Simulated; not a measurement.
All-electron atom: Bk44+ in [Kr] 4d10 4f7. Calculated with a radial shooting solver on a logarithmic mesh with Libxc functionals: non-relativistic Kohn-Sham, Slater X-alpha with alpha = 0.859, spin-unpolarised, spherical densities, point nucleus; relativity is left out, which matters for an element this heavy.

Normalised radial functions P(r) = r R(r), r in bohr:

```
   r/bohr * 3d (the largest magnitude, 2.87, reaches the edge; | marks zero)
0.0005172 *
0.0007413 *
 0.001063 *
 0.001523 *
 0.002183 *
 0.003129 *
 0.004521 *
 0.006479 *
 0.009287 |*
  0.01331 | *
  0.01908 |   *
  0.02735 |        *
   0.0392 |                  *
  0.05618 |                                 *
  0.08053 |                                                *
   0.1154 |                                                      *
   0.1668 |                                         *
    0.239 |                  *
   0.3426 |   *
   0.4911 *
   0.7039 *
    1.009 *
```

3d: eigenvalue -6021.6 eV, 0 radial nodes, <r> = 0.131 bohr, 90 % of the charge inside 0.201 bohr.

Run time: the run behind this took 0.08 s (wall time) on one thread (processor not recorded).
